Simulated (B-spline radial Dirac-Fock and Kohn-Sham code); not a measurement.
## Ionisation of each subshell: Ra³²⁺

System: Ra³²⁺, configuration [Kr] 4d10 4f10; nuclear rms radius 5.7211 fm (A = 226).

Input of the calculation (task.json; shells as n, l, electrons):

```json
{"items": [{
  "Z": 88,
  "q": 32,
  "cfg": [[1, 0, 2], [2, 0, 2], [2, 1, 6], [3, 0, 2], [3, 1, 6], [3, 2, 10], [4, 0, 2], [4, 1, 6], [4, 2, 10], [4, 3, 10]],
  "A": 226,
  "rrms": 5.7211,
  "do": ["binding"]
}]}
```

Launch: `python xray_run.py task.json out`

Level of theory: multi-electron Dirac-Fock with separately optimised hole states, Breit and Lamb-shift corrections added in first order; an atomic code on a B-spline grid. Correlation energy is missing from these numbers. Energies are counted from the vacuum level.

All terms are in eV, carry their sign (relaxation lowers the binding energy) and add up to the binding energy; ⟨r⟩ is the mean radius of the orbital in the initial state.

```tsv
subshell	−ε (Koopmans)	relaxation	Gaunt	retardation	self-energy	vacuum polarisation	binding energy	⟨r⟩ (bohr)
K	105710.3	-81.28	-454.39	43.40	-285.81	66.99	104999.2	0.015
L1	20442.1	-41.85	-54.41	4.16	-45.41	10.18	20314.8	0.060
L2	19694.8	-47.17	-92.06	9.16	-3.09	1.00	19562.7	0.049
L3	16613.7	-42.07	-59.88	13.86	-4.10	-0.30	16521.2	0.059
M1	5918.3	-17.53	-11.03	0.85	-10.73	2.38	5882.2	0.157
M2	5581.5	-18.84	-18.51	1.57	-1.03	0.26	5544.9	0.148
M3	4868.6	-16.39	-11.76	2.84	-1.12	-0.09	4842.1	0.165
M4	4333.0	-19.45	-8.56	0.85	0.65	-0.10	4306.4	0.143
M5	4186.2	-18.59	-6.13	0.92	0.27	-0.09	4162.6	0.148
N1	2209.9	-3.68	-3.00	0.27	-2.98	0.66	2201.2	0.337
N2	2058.5	-3.82	-4.85	0.44	-0.28	0.08	2050.0	0.335
N3	1863.6	-3.01	-2.99	0.78	-0.30	-0.02	1858.1	0.365
N4	1619.0	-3.27	-1.91	0.21	0.16	-0.02	1614.1	0.360
N5	1581.3	-3.01	-1.30	0.23	0.06	-0.02	1577.3	0.369
N6,7	1267.9	-3.54	-0.26	0.03	0.11	-0.02	1264.2	0.354
```

For the deepest level, K (1s), the Breit terms make up -0.391 % of the binding energy, QED -0.208 % and orbital relaxation -0.077 %.

Spin-orbit splittings: 2p 3041.5 eV, 3p 702.8 eV, 3d 143.8 eV, 4p 191.9 eV, 4d 36.86 eV.

Going to the tabulated ground configuration of the next ion removes an electron from N6,7 (4f), computed at 1264.2 eV. NIST lists 1250 ± 60 eV as the ionisation energy of this species (theoretical), -14.18 eV from the computed value, within the stated uncertainty.
